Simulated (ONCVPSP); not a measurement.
**Plane-wave convergence, ONCV potential for neptunium (Np)**

ONCVPSP 4.0.1 input, shortened (lines: element, Z, core and valence counts, functional; n l f; lmax; l rc ep ncon nbas qcut; lloc lpopt rc5 dvloc0; l nproj debl; icmod fcfact rcfact), PBE, fully relativistic:

```
  Np 93.00   13    5        4      upf
    1    0    2.00
    2    0    2.00
    2    1    6.00
    3    0    2.00
    3    1    6.00
    3    2   10.00
    4    0    2.00
    4    1    6.00
    4    2   10.00
    4    3   14.00
    5    0    2.00
    5    1    6.00
    5    2   10.00
    5    3    4.00
    6    0    2.00
    6    1    6.00
    6    2    1.50
    7    0    1.50
    3
    0    2.70    0.00    5    9    4.40
    1    2.45    0.00    4    9    7.10
    2    4.00    0.00    5    9    3.50
    3    1.35    0.00    4    8    9.00
    4    5    1.25    0.00
    0    2    3.70
    1    2    3.50
    2    2    1.90
    3    2    0.50
    0    0.00    0.00
```

Open shells are filled in proportion to 2j + 1.

For each optimised wave give the share of its norm inside rc, the residual kinetic energy above qcut (Ha) and the cutoffs (Ha) for errors of 10, 1, 0.1 and 0.01 mHa per electron.

```
               wave  norm inside rc  residual KE  10 mHa  1 mHa  0.1 mHa  0.01 mHa
                 6s           0.988      3.7e-05     3.9    7.1      9.0      25.2
                 7s           0.146      5.1e-05     2.5    6.9      9.2      21.7
           6p j=3/2           0.842      3.4e-09     9.3   13.1     16.1      18.5
p projector 2 j=3/2           0.149      3.8e-08    11.7   15.7     18.5      20.9
           6p j=1/2           0.930      3.6e-09     6.1   12.7     15.9      18.5
p projector 2 j=1/2           0.168      6.8e-08    10.9   15.8     18.8      21.3
           6d j=5/2           0.713      6.0e-06     3.1    4.2      5.1       5.9
d projector 2 j=5/2           0.262      1.0e-03     4.4    6.2     14.6      22.8
           6d j=3/2           0.772      1.1e-05     3.3    4.5      5.3       6.3
d projector 2 j=3/2           0.265      1.4e-03     4.7    6.8     18.7      23.2
           5f j=7/2           0.543      3.1e-03    36.3   64.7    143.0     182.9
f projector 2 j=7/2           0.041      3.1e-04    28.3   36.7     47.1     133.0
           5f j=5/2           0.570      3.6e-03    36.8   80.8    144.6     186.4
f projector 2 j=5/2           0.038      3.2e-04    28.4   36.9     48.4     133.2
```

The occupied waves need 81 Ha and 145 Ha for 1 and 0.1 mHa. Note: ghosts flagged at negative energy: s at -124.7 eV, d3/2 at -300.6 eV; GHOST(+) flagged for p3/2 at 10.3 eV, p1/2 at 70.2 eV, d5/2 at 138.0 eV. A true bound ghost makes a file unfit for plane-wave use. 1 of 4 tests not solved or not reliable.

Cost: the ONCVPSP run behind this took 9.5 s of wall time on one thread (processor not recorded).
